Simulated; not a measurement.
All-electron atom: Ba4+ in [Kr] 4d10 5s1 5p4 6p1 (not the ground configuration).

Method: scalar-relativistic Kohn-Sham, PBE, spin-polarised, spherical densities, point nucleus; open shells are filled with parallel spins first (spin-orbit coupling, left out, can overturn this in heavy ions); computed with a radial shooting solver on a logarithmic mesh with Libxc functionals.

Energy parts (eV):
| part | energy |
|---|---|
| total | -221234.02 |
| kinetic | 233565.20 |
| electron-nucleus | -532913.89 |
| Hartree | 83447.79 |
| exchange-correlation | -5333.13 |

Orbitals (lengths in bohr, moments of r in powers of bohr):
| orbital | occ. | eigenvalue (eV) | <r^2> | <r> | <1/r> |
|---|---|---|---|---|---|
| 1s up | 1 | -37309.31 | 0.0008883 | 0.02558 | 60.70 |
| 1s down | 1 | -37309.07 | 0.0008883 | 0.02558 | 60.70 |
| 2s up | 1 | -5937.773 | 0.01421 | 0.1097 | 13.96 |
| 2s down | 1 | -5937.642 | 0.01421 | 0.1097 | 13.96 |
| 2p up | 3 | -5329.356 | 0.01129 | 0.09619 | 13.27 |
| 2p down | 3 | -5329.169 | 0.01129 | 0.09619 | 13.27 |
| 3s up | 1 | -1291.314 | 0.09737 | 0.2919 | 5.044 |
| 3s down | 1 | -1291.103 | 0.09736 | 0.2919 | 5.044 |
| 3p up | 3 | -1096.282 | 0.09743 | 0.2899 | 4.785 |
| 3p down | 3 | -1096.049 | 0.09742 | 0.2899 | 4.785 |
| 3d up | 5 | -813.1069 | 0.08386 | 0.2665 | 4.535 |
| 3d down | 5 | -812.8858 | 0.08384 | 0.2665 | 4.536 |
| 4s up | 1 | -291.4382 | 0.5112 | 0.6732 | 2.086 |
| 4s down | 1 | -290.9565 | 0.5105 | 0.6728 | 2.086 |
| 4p up | 3 | -228.4474 | 0.5802 | 0.7144 | 1.922 |
| 4p down | 3 | -227.9279 | 0.5781 | 0.7134 | 1.924 |
| 4d up | 5 | -136.9412 | 0.7357 | 0.7965 | 1.661 |
| 4d down | 5 | -136.2097 | 0.7268 | 0.7923 | 1.668 |
| 5s up | 1 | -77.2415 | 2.670 | 1.547 | 0.8540 |
| 5s down | 0 | -73.8510 | 2.671 | 1.546 | 0.8583 |
| 5p up | 3 | -60.3642 | 3.346 | 1.729 | 0.7566 |
| 5p down | 1 | -56.9530 | 3.400 | 1.741 | 0.7532 |
| 6p up | 1 | -25.6919 | 14.16 | 3.574 | 0.3637 |

The highest occupied level is 6p up at -25.692 eV. The configuration is held as typed, so some empty levels lie below it. Spin moment in Bohr magnetons: 4. The density falls to 0.001 e/bohr^3 at r = 4.47 bohr. Summed over all electrons, <r^2> = 43.80 bohr^2, which gives a Langevin (diamagnetic) susceptibility term of -34.7 x 10^-6 cm^3/mol.

Time and hardware: the run behind this took 0.33 s on one thread (processor not recorded).
